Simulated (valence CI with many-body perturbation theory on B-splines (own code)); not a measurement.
## Level structure of Bh2+

Computed by valence CI with perturbative core correlation (CI+MBPT): five valence electrons over a frozen Dirac-Fock core [Rn] 5f14, a basis of 7 s, 7 p, 8 d, 6 f, 4 g, 1 h functions for each j, with the one-electron correlation potential Σ1, the two-electron term Σ2, the three-electron term Σ3, Breit, model QED; selected CI, second order for the rest, scaled by the run's own slope (own B-spline code, finite nucleus).

No measured spectrum was set against this ion. As an estimate, terms of the open shell hold to 2 to 4 % of their energy, and close levels can change places; different configurations can be misplaced against each other by 1,000 to 8,000 cm⁻¹. Among the levels kept, up to 2400 cm⁻¹ of a level comes from second order outside the variational space, and about a tenth of that is noise between levels of different J, which matters for small intervals.

Levels 46 to 90 of 206, with energies above the lowest level, (6d3/2^4 7s) J=1/2. "Leading %" is the weight of the configuration and term that name the level; weights of strongly mixed levels are sums over their largest components and can fall short. In the jj column 3d3/2^4 stands for four electrons in 3d with j = 3/2. Lifetimes count E1, E2, E3, M1 and M2 decay at the calculated energies, and are blank where another channel may lead or the interval is too uncertain; long ones can be off by a factor of two.

```tsv
No.	Configuration	Term	J	E (cm⁻¹)	Leading %	Lifetime	Second component	Leading jj
46	6d⁴7s	⁴D	5/2	43110	47		9 % 6d⁵ ²D	6d3/2 6d5/2^3 7s (32 %)
47	6d⁵	⁴G	5/2	43655	30		12 % 6d⁴7s ⁴F	6d3/2^3 6d5/2^2 (28 %)
48	6d⁵	²S	1/2	44328	18	15.9 ms	12 % 6d⁴7s ⁴D	6d3/2 6d5/2^3 7s (34 %)
49	6d⁴7p	⁴D°	1/2	44970	16	20.2 ns	11 % 6d³7s7p ⁴D°	6d3/2^4 7p1/2 (52 %)
50	6d⁴7s	⁴D	7/2	45002	35	23.2 ms	15 % 6d³7s² ²F	6d3/2 6d5/2^3 7s (45 %)
51	6d⁵	⁴G	9/2	45034	29	24.2 ms	16 % 6d⁴7s ⁴G	6d3/2^3 6d5/2^2 (29 %)
52	6d⁴7s	²I	11/2	45891	35	48.1 ms	18 % 6d⁵ ²I	6d3/2 6d5/2^3 7s (36 %)
53	6d⁴7s	⁴P	5/2	46067	41	11.1 ms	17 % 6d⁴7s ²D	6d3/2^2 6d5/2^2 7s (50 %)
54	6d⁴7s	⁴F	3/2	46618	31	9.15 ms	23 % 6d⁴7s ²D	6d3/2^2 6d5/2^2 7s (63 %)
55	6d³7s7p	⁶G°	3/2	46840	55	183 ns	27 % 6d³7s7p ⁴F°	6d3/2^3 7s 7p1/2 (75 %)
56	6d⁴7s	⁴F	7/2	47301	21		13 % 6d⁴7s ⁴D	6d3/2 6d5/2^3 7s (36 %)
57	6d⁵	⁴G	7/2	47784	32		26 % 6d⁴7s ²F	6d3/2^2 6d5/2^3 (45 %)
58	6d⁵	²G	9/2	48235	25	28.7 ms	21 % 6d⁴7s ⁴F	6d3/2^2 6d5/2^2 7s (35 %)
59	6d³7s²	²H	11/2	48434	44	25.0 ms	21 % 6d⁴7s ⁴G	6d3/2 6d5/2^2 7s^2 (44 %)
60	6d⁵	²F	7/2	49003	27	25.2 ms	21 % 6d⁵ ⁴F	6d3/2^3 6d5/2^2 (41 %)
61	6d³7s²	²F	5/2	49036	16	10.9 ms	16 % 6d³7s² ²D	6d3/2^2 6d5/2 7s^2 (24 %)
62	6d³7s²	²P	3/2	49574	16	4.23 ms	13 % 6d⁴7s ²P	6d3/2^2 6d5/2^2 7s (26 %)
63	6d⁴7s	²I	13/2	49851	56	25.0 ms	23 % 6d⁴7s ⁴H	6d3/2 6d5/2^3 7s (71 %)
64	6d³7s7p	⁶G°	5/2	51628	39	38.7 ns	19 % 6d³7s7p ⁴F°	6d3/2^3 7s 7p1/2 (58 %)
65	6d⁴7s	⁴P	5/2	52005	29		18 % 6d³7s² ²D	6d3/2^2 6d5/2^2 7s (30 %)
66	6d⁵	²I	11/2	52236	37	24.4 ms	24 % 6d⁵ ⁴G	6d3/2^2 6d5/2^3 (60 %)
67	6d⁵	⁴P	3/2	52390	17	3.54 ms	13 % 6d³7s² ⁴P	6d3/2^2 6d5/2^3 (30 %)
68	6d⁴7p	⁴P°	1/2	52633	22	19.2 ns	9 % 6d³7s7p ⁴P°	6d3/2^3 6d5/2 7p1/2 (47 %)
69	6d³7s²	⁴P	1/2	52647	23	2.13 ms	23 % 6d⁵ ⁴P	6d3/2 6d5/2^3 7s (28 %)
70	6d⁴7s	⁴F	9/2	52721	21	20.5 ms	14 % 6d⁵ ⁴G	6d3/2 6d5/2^3 7s (28 %)
71	6d⁴7s	²F	5/2	53138	38		13 % 6d⁴7s ⁴G	6d3/2 6d5/2^3 7s (56 %)
72	6d³7s7p	⁶F°	3/2	53320	19	29.4 ns	17 % 6d³7s7p ⁴D°	6d3/2^2 6d5/2 7s 7p1/2 (47 %)
73	6d⁵	²I	13/2	53597	79	57.6 ms	15 % 6d⁴7s ²I	6d3/2^2 6d5/2^3 (79 %)
74	6d⁵	⁴F	3/2	53862	37	1.19 ms	13 % 6d⁴7s ²D	6d3/2^2 6d5/2^3 (28 %)
75	6d⁴7s	⁴F	9/2	55251	31	9.06 ms	19 % 6d⁵ ⁴F	6d3/2 6d5/2^3 7s (30 %)
76	6d⁴7s	⁴F	5/2	55576	22	5.07 ms	18 % 6d⁵ ²F	6d3/2 6d5/2^3 7s (28 %)
77	6d⁵	⁴D	1/2	55725	56		14 % 6d⁴7s ⁴D	6d3/2^2 6d5/2^3 (59 %)
78	6d⁴7s	²G	7/2	56144	23		18 % 6d⁵ ²F	6d3/2 6d5/2^3 7s (36 %)
79	6d³7s7p	⁶G°	5/2	56477	20	54.8 ns	7 % 6d³7s7p ⁶F°	6d3/2^2 6d5/2 7s 7p1/2 (57 %)
80	6d⁴7s	²F	7/2	56486	36		15 % 6d⁴7s ²G	6d3/2^2 6d5/2^2 7s (44 %)
81	6d⁴7s	²P	1/2	56521	43		23 % 6d⁴7s ⁴D	6d3/2 6d5/2^3 7s (66 %)
82	6d⁴7s	²P	3/2	56924	19	831 μs	16 % 6d⁴7s ⁴F	6d3/2 6d5/2^3 7s (24 %)
83	6d³7s7p	⁴P°	3/2	56942	7	7.24 ns	6 % 6d³7s7p ⁶D°	6d3/2^3 7s 7p1/2 (46 %)
84	6d⁴7s	⁴P	5/2	58355	12		12 % 6d⁵ ²D	6d3/2^2 6d5/2^2 7s (23 %)
85	6d⁵	⁴F	5/2	58669	43		11 % 6d⁴7s ⁴P	6d3/2^2 6d5/2^3 (48 %)
86	6d⁴7s	²H	11/2	58713	63	15.2 ms	21 % 6d⁴7s ²I	6d3/2 6d5/2^3 7s (82 %)
87	6d⁵	²H	9/2	58755	43	9.70 ms	18 % 6d⁴7s ²G	6d3/2^2 6d5/2^3 (48 %)
88	6d³7s7p	⁶G°	7/2	58832	39	45.4 ns	6 % 6d³7s7p ⁴F°	6d3/2^2 6d5/2 7s 7p1/2 (65 %)
89	6d⁴7s	⁴F	7/2	59246	59	3.30 ms	10 % 6d⁴7s ⁴D	6d3/2 6d5/2^3 7s (64 %)
90	6d⁴7s	²P	3/2	59482	19	1.30 ms	16 % 6d⁵ ⁴P	6d3/2^2 6d5/2^2 7s (28 %)
```

Where two levels of one J and parity lie close, their mixing, g and order are uncertain.

The run behind this took 13 min of wall time on one thread of Intel Xeon at 2.3 GHz. The host was shared with other jobs, which can slow a run.
